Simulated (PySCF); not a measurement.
Al$_{2}$Br$_{4}$Cl$_{2}$, singlet, geometry from GFN2-xTB (such geometries of metal compounds can be far from the true shape).

Here is a job for PySCF.
```python
from pyscf import gto, scf

mol = gto.M(
    atom='''
Al    1.575955    0.005173    0.008048
Al   -1.575955   -0.005173   -0.008048
Cl   -0.005018    1.560101   -0.020192
Br    2.609330   -0.000764    2.001339
Br    2.629573    0.017962   -1.974586
Cl    0.005018   -1.560101    0.020192
Br   -2.629798    0.052145    1.973678
Br   -2.609105   -0.069343   -2.000432
''',
    basis='3-21g',
    charge=0,
    spin=0,
    verbose=4,
)

mf = scf.RHF(mol)
mf.kernel()
```

### Question
What HOMO energy does HF/3-21G (PySCF) give?

### Answer
-11.78 eV

### Question
What is the computed nuclear repulsion energy (HF/3-21G)?

### Answer
2387.4313 Eh

### Question
What is the computed number of basis functions (HF/3-21G)?

### Answer
140

### Question
Estimate the Mulliken (on the basis functions themselves) charges in atom order that HF/3-21G returns for this input.

### Answer
Al1 1.08, Al2 1.08, Cl3 -0.48, Br4 -0.30, Br5 -0.30, Cl6 -0.48, Br7 -0.30, Br8 -0.30
